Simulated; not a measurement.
Start from `[NH2][AlH][CH2][SiH3]` and change one atom or group to get `[NH2][Al]([Cl])[CH2][SiH3]`.

PBE0-D4/def2-TZVP geometries, multiplicity 1. Each molecule was computed in one conformer, which needn't be the lowest.

```
                                      property  `[NH2][AlH][CH2][SiH3]`
size of the dipole moment (PBE/def2-TZVPP) / D                     1.00
       HOMO–LUMO gap (ωB97M-V/def2-TZVPP) / eV                    11.06
             LUMO energy (PBE/def2-TZVPP) / eV                    -1.16
          HOMO–LUMO gap (PBE0/def2-TZVPP) / eV                     7.09
             HOMO energy (PBE/def2-TZVPP) / eV                    -6.14
           HOMO–LUMO gap (PBE/def2-TZVPP) / eV                     4.98
```

Q: Give the same properties after the change, and the shifts. (Estimate.)

A: The calculation gave: 
```tsv
property	`[NH2][Al]([Cl])[CH2][SiH3]`	shift
size of the dipole moment (PBE/def2-TZVPP) / D	1.63	0.63
HOMO–LUMO gap (ωB97M-V/def2-TZVPP) / eV	11.36	0.30
LUMO energy (PBE/def2-TZVPP) / eV	-1.06	0.10
HOMO–LUMO gap (PBE0/def2-TZVPP) / eV	7.44	0.35
HOMO energy (PBE/def2-TZVPP) / eV	-6.31	-0.17
HOMO–LUMO gap (PBE/def2-TZVPP) / eV	5.25	0.27
```

With PBE0 the HOMO falls by 0.21 eV and the LUMO rises by 0.14 eV, so the gap widens by about 0.35 eV. PBE moves the HOMO by -0.17 eV and ωB97M-V by -0.21 eV. Dipoles are sizes alone; their direction can turn.

Positive LUMOs are unbound, so they and the gaps depend on the basis.

Wall-clock times of runs on species here (12 atoms): PBE0-D4/def2-TZVPP single point (2 runs), 3.6 to 4.8 s each; B97M-V/def2-TZVPP single point, 6 s; wB97M-V/def2-TZVPP single point (2 runs), 10 to 18 s each; PBE0-D4/def2-TZVP relaxation (2 runs), 37 s to 1.9 min each; PBE0-D4/def2-TZVP vibrational analysis, 2.4 min. They ran on 4 threads of Arm Neoverse V1 or virtual AMD Turin. The hosts were shared, and the program was a development build.
